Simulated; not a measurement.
Q: The mean radii <r> (bohr) of the occupied orbitals of an atom or ion are listed with their occupations. Calculated with a radial shooting solver on a logarithmic mesh with Libxc functionals: non-relativistic Kohn-Sham, PBE, spin-polarised, spherical densities, point nucleus.

orbital  occ.      <r>
1s down     1  0.01511
1s up       1  0.01511
2s up       1  0.06305
2s down     1  0.06305
2p up       3  0.05312
2p down     3  0.05311
3s up       1   0.1559
3s down     1   0.1559
3p up       3   0.1476
3p down     3   0.1476
3d up       5   0.1274
3d down     5   0.1274
4s up       1   0.3275
4s down     1   0.3274
4p up       3   0.3255
4p down     3   0.3254
4d up       5   0.3186
4d down     5   0.3185
4f up       7   0.2995
4f down     7   0.2994
5s up       1   0.6511
5s down     1   0.6501
5p up       3   0.6701
5p down     3   0.6691
5d up       5   0.7154
5d down     5   0.7146
5f up       5   0.8231
6s up       1    1.224
6s down     1    1.232

Name the element and its charge. Open shells, if any, are filled with parallel spins first.

A: Z = 100, fermium, charge +15: Fm15+ in [Hg] 5f5. The 1s radius gives Z: for a bare nucleus <r> = 1.5/Z, 0.015 bohr for Z = 100, and screening makes it slightly larger (0.01511 here). The occupations add up to 85, and the charge is Z minus that.

Timing: the run behind this needed 0.23 s on one thread (processor not recorded).
